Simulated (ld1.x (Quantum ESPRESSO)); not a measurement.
## u(r) = r·R(r): atom against pseudo-atom (einsteinium (Es))

Columns: radius, all-electron u(r) and pseudo u(r) of the 6p shell (level -24.58 eV) of einsteinium in the configuration [Xe] 4f14 5d10 5f11 6s2 6p6 6d0 7s2 7p0; PW91, scalar-relativistic, ultrasoft scheme, ld1.x (Quantum ESPRESSO) 7.5.

| r (bohr) | all-electron | pseudo |
| --- | --- | --- |
| 0.158 | 0.0333 | 0.0121 |
| 0.315 | 0.1427 | 0.0470 |
| 0.473 | -0.4283 | 0.1021 |
| 0.630 | -0.3741 | 0.1718 |
| 0.788 | 0.0406 | 0.2511 |
| 0.945 | 0.4534 | 0.3322 |
| 1.102 | 0.7353 | 0.4091 |
| 1.260 | 0.8809 | 0.4760 |
| 1.418 | 0.9214 | 0.5274 |
| 1.575 | 0.8943 | 0.5600 |
| 1.732 | 0.8285 | 0.5724 |
| 1.890 | 0.7437 | 0.5651 |
| 2.047 | 0.6538 | 0.5401 |
| 2.205 | 0.5652 | 0.5006 |
| 2.362 | 0.4835 | 0.4513 |
| 2.520 | 0.4096 | 0.3964 |
| 2.678 | 0.3447 | 0.3407 |
| 2.835 | 0.2888 | 0.2881 |
| 2.992 | 0.2411 | 0.2411 |
| 3.150 | 0.2004 | 0.2004 |
| 3.308 | 0.1661 | 0.1661 |
| 3.465 | 0.1376 | 0.1376 |
| 3.622 | 0.1138 | 0.1138 |
| 3.780 | 0.0937 | 0.0937 |
| 3.938 | 0.0772 | 0.0772 |
| 4.095 | 0.0635 | 0.0635 |

How many radial nodes do the two functions have?

The all-electron 6p function has n − l − 1 = 4 (the table is too coarse to show those close to the nucleus); the pseudo-wave has 0, since the states of the same l below it are removed with the core.

At about which radius was the pseudo-wave matched?

3.15 bohr. The columns agree to 0.0005 from 2.99 bohr on; several derivatives are matched, so the curves merge somewhat inside the radius.

Where does each function peak?

Outermost all-electron maximum near 1.42 bohr, pseudo maximum near 1.73 bohr (to the table’s step).

Is the pseudo-wave norm-conserving?

No, it belongs to an ultrasoft set: the norm inside the radius is not constrained, and the difference is carried by the augmentation charge.

Run time: the run behind this needed 2 s (wall time) on one thread (processor not recorded).
